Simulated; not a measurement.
Reactions of C₂H₉BOSi (`BO[SiH](C)C`).

Computed with an electronic-structure code on PBE0-D4/def2-TZVP structures; ΔE is electronic, products minus reactants. CCSD(T)/CBS adds triple-zeta CCSD(T) − MP2 to the extrapolated MP2 energy (def2 sets, frozen cores). This one scheme is used for every species. def2 core potentials past Kr. For Br, Ge, I outer-core shells are correlated without core-valence functions, which leaves a few kJ/mol of doubt a bond. Scalar relativity is left out up to krypton. One conformer a species, not always the lowest. Close contacts that the SMILES don't draw, and that count in the energies: O···B 1.68 Å in `BCO`.

```csv
reaction,CCSD(T)/CBS(def2) (kJ/mol)
`BO[SiH](C)C` + HBr → `C[SiH](C)Br` + `BO`,-13
`BO[SiH](C)C` + silanol → `C[SiH](C)O[SiH3]` + `BO`,-23
`BO[SiH](C)C` + `[CH3][GeH2][CH3]` → trimethylsilane + `B[O][GeH2][CH3]`,54
`BO[SiH](C)C` → `BOC` + `C[SiH]`,423
`BO[SiH](C)C` + `CO[Si](F)(F)S` → `CO[Si](F)(F)SC` + `BO[SiH2]C`,?
`BO[SiH](C)C` + `[SiH3]O[SiH2]S` → `CS[SiH2]O[SiH3]` + `BO[SiH2]C`,?
`BO[SiH](C)C` + `CCl` → `C[SiH](C)CCl` + `BO`,97
`BO[SiH](C)C` + HI → `C[SiH](C)I` + `BO`,-5
`BO[SiH](C)C` + ethanol → `BCO` + `CO[SiH](C)C`,?
```

(1) Fill in the missing values. (Best estimate.)

Largest T1 diagnostic: 0.014, for `BO`.

Results:

(1) The program gave: `BO[SiH](C)C` + `CO[Si](F)(F)S` → `CO[Si](F)(F)SC` + `BO[SiH2]C`: +59.6 kJ/mol; `BO[SiH](C)C` + `[SiH3]O[SiH2]S` → `CS[SiH2]O[SiH3]` + `BO[SiH2]C`: +60.5 kJ/mol; `BO[SiH](C)C` + ethanol → `BCO` + `CO[SiH](C)C`: +207.1 kJ/mol.

Wall times of runs on species here (2 to 15 atoms): PBE0-D4/def2-TZVP relaxation (23 runs), 2 s to 3.6 min each on 2 to 4 threads, plus one NVIDIA H100 GPU for 2 of the runs; PBE0-D4/def2-TZVP vibrational analysis (17 runs), 3.5 s to 4.9 min each on 2 to 4 threads. They ran on various AMD EPYC, Arm Neoverse and Intel Xeon processors (where recorded). Some hosts and some GPUs were shared, so the times are rough. The program was a development build.
